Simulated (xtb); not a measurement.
C$_{2}$H$_{6}$N, doublet, from a rough starting geometry.

The xtb input:
```
$ xtb mol.xyz --gfn 2 --uhf 1 --opt vtight --json

# file mol.xyz
9

C     -1.05259214     0.12100959     0.04122510
C      0.18149297    -0.50794167     0.13938927
N      1.35321418     0.14671918    -0.24673865
H     -1.87237298    -0.49046295     0.05412604
H     -1.17396638     0.84736597     0.92318760
H     -1.10047039     0.82844971    -0.87662161
H      0.22191547    -1.62648073    -0.06746894
H      1.38418970     1.06285585    -0.00052288
H      2.22455956    -0.33934467     0.00153158
```

### Question
What does this run give for the dipole moment, total energy at the end of the optimisation?

### Answer

```
Item                                               Value
-------------------------------------------  -----------
dipole moment                                     1.20 D
total energy at the end of the optimisation  -10.1758 Eh
```
